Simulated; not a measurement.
Au+, configuration [Xe] 4f14 5d7.5 6s1 6p1.5 (fractional occupations, a model configuration). All-electron calculation, scalar-relativistic Kohn-Sham, PBE, spin-unpolarised, spherical densities, point nucleus. Program: a radial shooting solver on a logarithmic mesh with Libxc functionals.

Radial electron density D(r) = 4 pi r^2 rho(r):

```
   r/bohr * D(r) (the largest magnitude, 147, reaches the edge; | marks zero)
 0.001602 |       *
 0.002171 |           *
 0.002966 |                *
  0.00402 |                      *
 0.005491 |                              *
 0.007442 |                                    *
  0.01017 |                                        *
  0.01378 |                                       *
  0.01882 |                                    *
  0.02551 |                                    *
  0.03485 |                                             *
  0.04762 |                                                      *
  0.06453 |                                                   *
  0.08816 |                                          *
   0.1195 |                                               *
   0.1632 |                                                 *
   0.2212 |                                *
   0.3022 |                             *
   0.4096 |                                *
   0.5596 |                  *
   0.7584 |         *
    1.036 |      *
    1.404 |   *
    1.918 | *
    2.621 |*
    3.552 *
    4.852 *
    6.576 *
    8.984 *
```

D(r) has 4 maxima, at r = 0.0112, 0.0520, 0.145, 0.375 bohr, and minima at 0.0217, 0.0932, 0.266 bohr, inside which lie 1.88, 11.03, 30.00 electrons.

Time and hardware: the calculation behind this needed 0.13 s of wall time on one thread (processor not recorded).
